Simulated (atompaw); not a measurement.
**PBE PAW (atompaw) dataset for Am, scalar-relativistic all-electron reference.**

atompaw 4.2.0.5 was run on this input:

```
Am 95
GGA-PBE scalarrelativistic loggrid 2001 logderivrange -6 5 276
7 7 6 5 0 0
7 1 0
6 2 0
5 3 7
0 0 0
c
c
c
c
c
v
v
c
c
c
c
v
v
c
c
c
v
c
v
3
3.00 2.65 2.55 1.60
n
n
y
0.5
n
y
0.15
n
modrrkj vanderbiltortho gaussian
bessel
2.30
2.65
2.50
3.00
2.65
3.00
1.15
1.15
PWSCFOUT
UPFDX 0.0125d0 UPFXMIN -7.d0 UPFZMESH 95.d0
END
```

Command:

```bash
atompaw < Am.input > Am.log
```

Resulting log (summary file):

```
[... start of the log left out ...]
         rc =    3.0057298732637454
        irc =         1529
   rc_shape =    2.6521639367253766
    rc_vloc =    2.5615522964397850
    rc_core =    1.6076810369413277
   Vloc: truncated form - Vps(r)=A.sin(qr)/r for r<rc
   Projector type: modified RKKJ projectors + Vanderbilt ortho.
   Gaussian compensation charge shape with gausstol =   1.0000E-04

 Number of basis functions     8
 No.   n  nodes  l      Energy         Cp coeff         Occ
  1    6    5    0   -0.3735538E+01 -0.2065251E+01  0.2000000E+01
  2    7    6    0   -0.2849627E+00 -0.1330063E+03  0.2000000E+01
  3    6    4    1   -0.1680142E+01 -0.4506980E+01  0.6000000E+01
  4    7    5    1   -0.6884362E-01 -0.2252393E+03  0.0000000E+00
  5    6    3    2   -0.8640120E-01  0.7331422E+01  0.0000000E+00
  6  999    4    2    0.5000000E+00  0.3421537E-01  0.0000000E+00
  7    5    1    3   -0.1859194E+00  0.1208614E+00  0.7000000E+01
  8  999    2    3    0.1500000E+00  0.1997565E-01  0.0000000E+00

 Eigenvalues of overlap operator (in the basis of projectors):
    1       -2.33502333E-02
    2       -2.28447658E-02
    3        5.58567169E-01
    4        1.13913911E+00
    5        2.47478512E+00
    6        4.16944450E+00
    7        1.59861842E+01
    8        1.35912193E+02

The overlap operator has at least one negative eigenvalue!
It might be not positive definite...
Program is stopping.
This probably means that your projectors are too similar
or that your PAW basis is incomplete.
Advice: try to change your input parameters (f.i. : reference energies).
```

The run stopped because the overlap operator built from these waves and projectors is not positive definite.

The run took about 21 s on one core of a shared server CPU.
